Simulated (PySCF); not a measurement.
Identify the unknown among the candidates.

All candidates are C3H10O2S2Si2.

* Rotational structure: rotational constants A, B, C: 1.794, 0.453, 0.411 GHz [GFN2-xTB]
* Dipole: 1.69 D [PBE0/pcSseg-1]
* 1H NMR: chemical shifts (computed TMS as zero) by class: 4.85 (3 H), 3.97 (1 H), 3.74 (2 H), 3.02 (2 H), 2.83 (2 H) ppm [GIAO PBE0/pcSseg-1]
* 13C NMR: chemical shifts (computed TMS as zero) by class: 58.5 (1 C), 41.9 (2 C) ppm [GIAO PBE0/pcSseg-1]
* NMR, other nuclei: isotropic shieldings of nuclei other than C and H, by class: 274 (1 O), 350 (1 O), 315 (1 Si), 379 (1 Si), 584 (2 S) ppm [GIAO PBE0/pcSseg-1]

Electronic properties: PySCF, gas phase, density fitting. Levels stand in brackets. The structure is a single GFN2-xTB conformer in the gas phase; no vibrational or solvent corrections. Each NMR value is the plain mean over a class of atoms that symmetry, rotation or inversion makes alike.

Question: Which candidate is it?
A. `O[Si]1(CO[SiH3])SCCS1`
B. `O[Si@@]1(O[SiH3])CSCCS1`
C. `O[Si]1(OC[SiH3])SCCS1`

Answer: A. It is `O[Si]1(CO[SiH3])SCCS1`. Numbering: `[OH:1][Si:2]1([CH2:3][O:4][SiH3:5])[S:6][CH2:7][CH2:8][S:9]1`. Its formula, C3H10O2S2Si2, gives 1 degree of unsaturation: 1 ring and 0 π bonds in the structure found. 3 carbons fall into 2 classes; from least to most shielded: chain sp3 carbon bound to oxygen [C3] (58.5 ppm), ring sp3 carbon bound to sulfur [C7/C8] (41.9 ppm, 2 C, up to 3.2 ppm apart in this geometry). Hydrogen classes from least to most shielded: 3 H on an oxygen-bound silicon, Si5 (4.85 ppm), 1 H on a silanol oxygen, O1 (3.97 ppm), 2 H on an sp3 carbon bound to oxygen, C3 (3.74 ppm), 2 H on 2 like atoms (sp3 carbon bound to sulfur), C7/C8 (3.02 ppm), 2 H on 2 like atoms (sp3 carbon bound to sulfur), C7/C8 (2.83 ppm). The other shieldings belong to: 274 ppm, silanol oxygen [O1]; 350 ppm, silyl ether oxygen [O4]; 315 ppm, oxygen-bound silicon [Si2]; 379 ppm, oxygen-bound silicon [Si5]; 584 ppm, sulfur bonded to C and Si [S6/S9]. The optimised geometry has point group C1 and is an asymmetric top.

The others, at the same levels:
- `O[Si@@]1(O[SiH3])CSCCS1` fails: it has 3 carbon classes against 2; its computed 13C shifts are 41.2 (1 C), 36.9 (1 C), 22.2 (1 C) ppm, 1H shifts are 5.43 (3 H), 3.10 (1 H), 3.01 (1 H), 2.70 (1 H), 2.66 (1 H), 2.30 (1 H), 2.18 (1 H), 1.55 (1 H) ppm and rotational constant A is 0.951 GHz (against 1.794 GHz).
- `O[Si]1(OC[SiH3])SCCS1` fails: its computed 1H shifts are 4.36 (2 H), 3.97 (3 H), 2.84 (2 H), 2.79 (2 H), 2.40 (1 H) ppm, rotational constant A is 1.479 GHz (against 1.794 GHz) and smallest rotational constant is 0.501 GHz (against 0.411 GHz).

Time and hardware: 3 timed runs behind this (PBE0/pcSseg-1 NMR shielding; inputs of 19 atoms) took 38 to 58 s of wall time each, on one thread of AMD EPYC 9R45 or Intel Xeon Platinum 8375C. The hosts were shared with other jobs.
